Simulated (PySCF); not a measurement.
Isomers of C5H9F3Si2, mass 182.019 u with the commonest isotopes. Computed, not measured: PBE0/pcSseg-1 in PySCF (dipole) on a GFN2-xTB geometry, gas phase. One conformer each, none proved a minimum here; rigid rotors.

Question: Order these by radius of gyration √(Σ m r²/M), largest first.
A. `[CH:1]#[C:2][SiH2:3][C@H:4]([SiH3:5])[CH2:6][C:7]([F:8])([F:9])[F:10]` with C2–Si3–C4–Si5 67°, Si3–C4–C6–C7 -178°
B. `CC#CC([SiH3])([SiH3])C(F)(F)F`
C. `[CH3:1][Si:2]1([C:3]([F:4])=[C:5]([F:6])[F:7])[CH2:8][SiH2:9][CH2:10]1` with C1–Si2–C3–F4 0°

Answer: A (2.477 Å), C (2.354 Å), B (2.271 Å).

Question: Order these by rotational constant A, largest first.
A. `[CH:1]#[C:2][SiH2:3][C@H:4]([SiH3:5])[CH2:6][C:7]([F:8])([F:9])[F:10]` with C2–Si3–C4–Si5 67°, Si3–C4–C6–C7 -178°
B. `CC#CC([SiH3])([SiH3])C(F)(F)F`
C. `[CH3:1][Si:2]1([C:3]([F:4])=[C:5]([F:6])[F:7])[CH2:8][SiH2:9][CH2:10]1` with C1–Si2–C3–F4 0°

Answer: A (1404 MHz), C (1302 MHz), B (1075 MHz).

Question: Order these by rotational constant C, smallest first.
A. `CC#CC([SiH3])(C(F)(F)F)[SiH3]`
B. `[CH:1]#[C:2][SiH2:3][C@H:4]([SiH3:5])[CH2:6][C:7]([F:8])([F:9])[F:10]` with C2–Si3–C4–Si5 67°, Si3–C4–C6–C7 -178°
C. `[CH3:1][Si:2]1([C:3]([F:4])=[C:5]([F:6])[F:7])[CH2:8][SiH2:9][CH2:10]1` with C1–Si2–C3–F4 0°

Answer: B (518.2 MHz), C (533.0 MHz), A (700.3 MHz).

```csv
SMILES,point group,Ia (u·Å²),Ib (u·Å²),Ic (u·Å²),κ,μa (D),μb (D),μc (D)
CC#CC([SiH3])([SiH3])C(F)(F)F,–,470.18,685.99,721.67,-0.81,1.91,1.79,0.01
C#C[SiH2][C@H]([SiH3])CC(F)(F)F,C1,360.05,899.08,975.23,-0.90,1.94,0.53,0.35
C[Si]1(C(F)=C(F)F)C[SiH2]C1,Cs,388.27,680.51,948.15,-0.45,1.75,0.79,0.00
```

Timing: 3 timed runs behind this (PBE0/pcSseg-1 NMR shielding; inputs of 19 atoms) needed 54 s to 2.5 min of wall time each, on one thread of Arm Neoverse V1 or Intel Xeon at 2.5 GHz (where recorded). Some hosts were shared with other jobs, which can slow a run.
